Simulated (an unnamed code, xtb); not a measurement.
**C4H6OS2: which of two isomers lies lower**

We compare I, `O=CCC(=S)CS`, a singlet, with II, `O=C[C@@H]1CSCS1`, a singlet. Both are isolated molecules in the gas phase, relaxed with r2SCAN-D4/def2-SVP; the shapes shown needn't be the lowest conformers.

I (Å):

```yaml
atoms:
  - { symbol: C, position_ang: [0.2397, -0.8068, -1.6954] }
  - { symbol: C, position_ang: [-1.2122, -1.1396, -1.3933] }
  - { symbol: C, position_ang: [-1.4635, -1.8725, -0.1047] }
  - { symbol: C, position_ang: [-1.0868, -1.1575, 1.1600] }
  - { symbol: O, position_ang: [1.1443, -0.7797, -0.9002] }
  - { symbol: S, position_ang: [-2.1157, -3.3712, -0.0813] }
  - { symbol: S, position_ang: [-2.1253, 0.3363, 1.4155] }
  - { symbol: H, position_ang: [0.4132, -0.5536, -2.7761] }
  - { symbol: H, position_ang: [-1.6352, -1.6906, -2.2476] }
  - { symbol: H, position_ang: [-1.7249, -0.1557, -1.3570] }
  - { symbol: H, position_ang: [-0.0552, -0.7757, 1.0694] }
  - { symbol: H, position_ang: [-1.1626, -1.8278, 2.0262] }
  - { symbol: H, position_ang: [-3.2945, -0.3365, 1.5255] }
```

II (Å):

| atom | x (Å) | y (Å) | z (Å) |
| --- | --- | --- | --- |
| C | -1.1038 | 1.1969 | 2.1772 |
| C | -0.2121 | 0.5112 | 1.1620 |
| C | -0.9711 | -0.3140 | 0.1267 |
| C | -0.5325 | -1.7767 | 2.3827 |
| O | -2.2663 | 0.9181 | 2.3465 |
| S | -1.3228 | -2.0039 | 0.7575 |
| S | 0.8343 | -0.5918 | 2.2013 |
| H | -0.5688 | 1.9426 | 2.8225 |
| H | 0.4744 | 1.2416 | 0.6996 |
| H | -0.3814 | -0.4155 | -0.7957 |
| H | -1.9260 | 0.1869 | -0.1000 |
| H | -1.2609 | -1.4158 | 3.1272 |
| H | -0.1112 | -2.7382 | 2.7135 |

Which of the two would you expect CCSD(T)/def2-SVP + ΔMP2/def2-TZVPP electronic energies to favour?

Structure II; the calculation gives E(II) − E(I) = −12.4 kcal/mol.

How the difference moves with the method:

```json
{"level": "GFN2-xTB", "geometry": "GFN2-xTB", "E(II) − E(I) (kcal/mol)": "−11.3", "departure from the last row (kcal/mol)": "+1.0", "job, with rough time for the two": "optimisation"}
{"level": "HF/STO-3G", "geometry": "GFN2-xTB", "E(II) − E(I) (kcal/mol)": "−45.6", "departure from the last row (kcal/mol)": "−33.2", "job, with rough time for the two": "single point, 0.36 s"}
{"level": "r2SCAN-D4/def2-SVP//GFN2-xTB", "geometry": "GFN2-xTB", "E(II) − E(I) (kcal/mol)": "−8.9", "departure from the last row (kcal/mol)": "+3.4", "job, with rough time for the two": "single point, 3.5 s"}
{"level": "r2SCAN-D4/def2-SVP", "geometry": "r2SCAN-D4/def2-SVP", "E(II) − E(I) (kcal/mol)": "−10.1", "departure from the last row (kcal/mol)": "+2.3", "job, with rough time for the two": "optimisation, 52 s"}
{"level": "HF/def2-SVP", "geometry": "r2SCAN-D4/def2-SVP", "E(II) − E(I) (kcal/mol)": "−4.9", "departure from the last row (kcal/mol)": "+7.5", "job, with rough time for the two": "part of the CCSD(T) run"}
{"level": "MP2/def2-SVP", "geometry": "r2SCAN-D4/def2-SVP", "E(II) − E(I) (kcal/mol)": "−8.5", "departure from the last row (kcal/mol)": "+3.9", "job, with rough time for the two": "part of the CCSD(T) run"}
{"level": "CCSD(T)/def2-SVP", "geometry": "r2SCAN-D4/def2-SVP", "E(II) − E(I) (kcal/mol)": "−6.4", "departure from the last row (kcal/mol)": "+6.0", "job, with rough time for the two": "single point"}
{"level": "CCSD(T)/def2-SVP + ΔMP2/def2-TZVPP", "geometry": "r2SCAN-D4/def2-SVP", "E(II) − E(I) (kcal/mol)": "−12.4", "departure from the last row (kcal/mol)": "", "job, with rough time for the two": "single point, 53 s"}
```

As drawn, II has 3 C–S, 1 C–H in place of 1 C–C, 1 C=S, 1 S–H. Structure I has no ring, II a 5-membered ring.

None of the levels shown reverses the order. The largest departure from CCSD(T)/def2-SVP + ΔMP2/def2-TZVPP is that of HF/STO-3G, 33.2 kcal/mol. The last row adds to CCSD(T) the change of the MP2 difference between the two basis sets, here −6.0 kcal/mol, a large step that makes the value less sure.

With thermal terms from frequencies at re-optimised GFN2-xTB minima (ideal gas, soft modes damped towards free rotors, one conformer each, 298.15 K, 1 atm): the zero-point term adds +2.6 kcal/mol; ΔH is −10.5 and ΔG −8.4 kcal/mol.

The correlated steps freeze 15 core orbitals. Mirror images aren't counted in ΔG. Codes used: unnamed code, xtb 6.7.1; the last row on 4 threads of Arm Neoverse V2 on a shared host.
